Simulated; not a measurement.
An input meant for (MgS)2 ring (Mg₂S₂) (charge 0, singlet; atoms displaced at random, 0.03 Å in each coordinate).

```yaml
crystal:
  periodic: [false, false, false]
  atoms:
    - {symbol: Mg, position_ang: [-1.298587, 0.098251, -0.487174]}
    - {symbol: S, position_ang: [-0.742731, -0.356075, 1.721135]}
    - {symbol: Mg, position_ang: [1.215311, -0.058257, 0.468392]}
    - {symbol: S, position_ang: [0.708305, 0.326323, -1.778626]}
basis:
  gaussian: {orbitals: def2-TZVPP}
hamiltonian: {xc: {name: r2SCAN50}, dispersion: d3bjatm}
scf: {max_iter: 3}
output: {forces: true}
```

```sh
$ dft run in.yaml --threads 4 --pin off --events-out ev --progress --plain --max-ram 3916MiB
```

It prints (some lines left out):

```
Error: invalid value for `basis.gaussian`: such a run doesn't read scf.max_iter; remove what it names
```

In this input the input holds a key that doesn't belong there. The program refused the input.

Run time: the run behind this (4 atoms in its input) lasted 0.05 s of wall time on 4 threads of Arm Neoverse V1. The host was shared with other jobs. The program was a development build.
